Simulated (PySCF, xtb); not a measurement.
B2(mu-H)2(H)4 (B₂H₆), SMILES B.B (of the two monomers; the molecule is their bridged dimer), neutral, multiplicity 1.

xtb with GFN2-xTB at its own geometry gives an orbital gap of 5.61 eV and a dipole moment of 0.00 D.

Coordinates come from a B3LYP-D3(BJ)/def2-TZVP optimisation. The isomer is the one that the SMILES or the coordinates give; other isomers of the formula were not compared.

Task: What does PBE/def2-TZVPD (PySCF) give? (The exact figures need the calculation; the answer reports its results.)

Result: gap 5.85 eV (levels -7.84 and -1.99 eV), dipole 0.00 D.
